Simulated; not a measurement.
A set of 12 reactions (ligand exchange), with CCSD(T)/CBS values in kJ/mol:

| reaction | ΔE |
| --- | --- |
| `[BH2][GaH][CH2][SiH2]F` + `N=C(N)S` → `N=C(S)N[SiH2]F` + `[BH2][GaH][CH3]` | -46.9 |
| `[OH][GeH]([OH])[SiH3]` + `C=C(S)Cl` → `C=C(Cl)S[SiH3]` + `[OH][GeH2][OH]` | -44.6 |
| `FC[SiH2]CBr` + HBr → `FC[SiH2]Br` + `CBr` | -97.9 |
| `[CH3][GeH]([NH2])[F]` + HCl → `[CH3][GeH]([F])[Cl]` + NH₃ | -58.9 |
| `[CH3][AlH][SH]` + `[SiH3][TeH]` → `[CH3][AlH][Te][SiH3]` + H₂S | -11.2 |
| `C[SiH2][SnH3]` + `[BH2][AlH][OH]` → `[BH2][AlH][O][SiH2]C` + `[SnH4]` | -83.9 |
| `[CH3][Al]([CH3])[C]#N` + `OBCl` → `[CH3][Al]([CH3])[O]BCl` + `C#N` | -82.0 |
| `B[SiH2][CH]1[NH][AlH]1` + `C[NH][ZnH]` → `B[N](C)[ZnH]` + `[SiH3][CH]1[NH][AlH]1` | -190.5 |
| `B[SiH2]O` + `N[SiH2][SiH3]` → `BN[SiH2][SiH3]` + `O[SiH3]` | -168.2 |
| `[OH][GeH2][S]S` + `C[SiH](O)O` → `C[SiH](O)[O][GeH2][OH]` + `SS` | -5.4 |
| `FC(Cl)[TeH]` + PH₃ → `P[TeH]` + `FCCl` | -84.0 |
| `CO[SiH](C)F` + `O[SiH2]F` → `CO[SiH](F)O[SiH2]F` + CH₄ | -131.4 |

Calculated with an electronic-structure code (gas phase, PBE0-D4/def2-TZVP geometries, no zero-point term in ΔE). CCSD(T)/CBS is the MP2 limit (def2-TZVPP, def2-QZVPP) plus CCSD(T) − MP2 in def2-TZVPP, frozen cores. This one scheme is used for every species. Functionals use def2-TZVPP. B3LYP here is the variant with VWN-RPA as its local correlation; programs differ in this. Elements past krypton have def2 core potentials. For Br, Ga, Ge, Sn, Te outer-core shells are correlated without core-valence functions, which leaves a few kJ/mol of doubt a bond. Scalar relativity is left out up to krypton. Each species was taken in one conformer, which may not be the lowest. Close contacts that the SMILES don't draw, and that count in the energies: Cl···Al 2.55 Å in `[CH3][Al]([CH3])[O]BCl`.

(1) Give the mean, mean absolute and largest difference (level minus CCSD(T)/CBS, kJ/mol) for: PBE0-D4, B3LYP-D4, ωB97X-V, ωB97M-V, B2PLYP, r2SCAN, PBE0, MP2/def2-TZVPP, CCSD/def2-TZVPP, CCSD(T)/def2-TZVPP, HF/def2-QZVPP, MP2/def2-QZVPP, SCS-MP2/def2-QZVPP, HF/CBS(def2). (Best estimate.)

The largest T1 diagnostic in the set is 0.016, for `B[N](C)[ZnH]` (customary mark 0.02).

CCSD(T)/CBS is a level of theory with its own doubt, and the functionals carry their triple-zeta basis error, so these figures describe this set and don't rank the functionals.

Results:

(1) The program gave:
```csv
level,mean,mean absolute,largest
PBE0-D4,3.4,5.5,8.7
B3LYP-D4,-0.3,2.8,-6.3
ωB97X-V,0.9,3.3,-6.5
ωB97M-V,-0.3,3.3,-7.4
B2PLYP,-1.1,4.0,-9.1
r2SCAN,1.2,3.6,-6.9
PBE0,4.4,7.5,12.5
MP2/def2-TZVPP,-3.4,3.4,-10.1
CCSD/def2-TZVPP,-1.0,3.5,-10.6
CCSD(T)/def2-TZVPP,-0.5,3.0,-7.1
HF/def2-QZVPP,-9.3,14.4,-36.0
MP2/def2-QZVPP,-3.4,3.6,-8.7
SCS-MP2/def2-QZVPP,-3.8,4.0,-9.9
HF/CBS(def2),-9.4,14.5,-36.2
```

Wall times of runs on species here (2 to 14 atoms): PBE0-D4/def2-TZVPP single point (48 runs), 0.2 to 7.5 s each on 2 to 4 threads, plus one NVIDIA H100 GPU for 3 of the runs; B97M-V/def2-TZVPP single point (37 runs), 0.55 to 15 s each on 2 to 4 threads; wB97M-V/def2-TZVPP single point (48 runs), 0.7 to 20 s each on 2 to 4 threads, plus one NVIDIA H100 GPU for 3 of the runs; CCSD(T)/def2-QZVPP single point (14 runs), 0.95 s to 4.8 min each on 2 to 4 threads, plus one NVIDIA H100 GPU for 4 of the runs; CCSD(T)/def2-TZVPP single point (46 runs), 0.25 s to 6.7 min each on 2 to 4 threads, plus one NVIDIA H100 GPU for 6 of the runs; PBE0-D4/def2-TZVP vibrational analysis (36 runs), 1.5 s to 2.8 min each on 2 to 4 threads. They ran on various AMD EPYC, Arm Neoverse and Intel Xeon processors (where recorded). Some hosts and some GPUs were shared, and the program was a development build.
